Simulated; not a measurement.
Trend from Rf to Hs: ionisation energy by Delta-SCF between NIST ground configurations, and size. Calculated with a radial shooting solver on a logarithmic mesh with Libxc functionals: Dirac Kohn-Sham, PBE, spin-unpolarised, spherical densities, point nucleus; open shells fill j = l - 1/2 first.

species      configuration  configuration of the ion  IE (eV)  NIST (eV)       kind  -e(HOMO) (eV)  outermost  <r> outermost (bohr)
Rf       [Rn] 5f14 6d2 7s2         [Rn] 5f14 6d1 7s2    5.980       6.02     theory  2.386 (6d3/2)      7s1/2                  3.31
Db       [Rn] 5f14 6d3 7s2         [Rn] 5f14 6d2 7s2    7.022        6.8     theory  3.186 (6d3/2)      7s1/2                  3.16
Sg       [Rn] 5f14 6d4 7s2         [Rn] 5f14 6d3 7s2    8.024        7.8  semi-emp.  3.964 (6d3/2)      7s1/2                  3.03
Bh       [Rn] 5f14 6d5 7s2         [Rn] 5f14 6d4 7s2    7.437        7.7  semi-emp.  3.403 (6d5/2)      7s1/2                  2.90
Hs       [Rn] 5f14 6d6 7s2         [Rn] 5f14 6d5 7s2    8.358        7.6  semi-emp.  4.122 (6d5/2)      7s1/2                  2.79

Reference values: NIST Atomic Spectra Database (exp. = measured, semi-emp. = semi-empirical, theory = theoretical value adopted there). Spin polarisation and multiplet splitting are left out, so open shells lie too high by an amount that depends on their filling.

Beside tabulated values, note that spin-unpolarised runs miss the spin-polarisation part of the exchange energy of open shells.

Run times: 10 timed runs behind this needed 0.18 to 0.22 s of wall time each (median 0.19 s), on one thread (processor not recorded).
